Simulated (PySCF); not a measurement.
## Electron attachment to `C[Si+](C)C` ([C3H9Si]+)

Parent: `C[Si+](C)C` ([C3H9Si]+). Non-hydrogen atoms are numbered in `[CH3:1][Si+:2]([CH3:3])[CH3:4]`.

These are calculated values, PBE0-D3(BJ)/ma-def2-TZVP in PySCF (grid level 2) at geometries from PBE0-D3(BJ)/def2-SVP. Zero-point and thermal terms (298.15 K, 1 bar) come from unscaled PBE0-D3(BJ)/def2-SVP harmonic frequencies, with soft modes damped to free rotors in the entropy.

Frontier levels of the parent: HOMO -14.65 eV, LUMO -7.37 eV.

Reduction to the radical:
| Property | Result |
| --- | --- |
| Vertical recombination energy (electronic) | 5.57 eV |
| Adiabatic recombination energy (with zero-point energy) | 6.25 eV |
| Adiabatic, electronic part | 6.27 eV |
| Vertical gap at the product's structure | 7.30 eV |
| Inner reorganisation energy (four-point) | 1726 meV |
| Relaxation of product / of parent | 699 / 1027 meV |
| ⟨S²⟩ of the product | 0.752 |
| Largest spin populations | Si2 0.88 |
| Largest changes of atomic charge | Si2 -0.59 |
| Distances that move most (Å) | Si2–C4 1.828 → 1.888; Si2–C3 1.829 → 1.888; C1–Si2 1.829 → 1.888; C3–H 1.107 → 1.101 |
| Potential in acetonitrile | 3.89 V absolute, -0.51 V against Fc+/Fc computed at 4.40 V (solvation -231 → -6 kJ/mol) |

Solvents are IEF-PCM continua (electrostatics only, gas-phase structures); absolute potentials refer to an electron at rest in vacuum. Fc+/Fc in acetonitrile, 4.40 V, is PBE0-D3(BJ)/ma-def2-TZVP on PBE0-D3(BJ)/def2-SVP structures with GFN2-xTB thermal terms. Benchmark calculations put it near 5.0 V in acetonitrile and DMSO, so it is about 0.6 V low, and the value against it can read up to that much too high.

The PySCF run behind this (13 atoms in its input) took 12 min of wall time on one thread of Arm Neoverse V1, with a peak memory of 0.7 GiB. The host was shared with other jobs, which can slow a run.
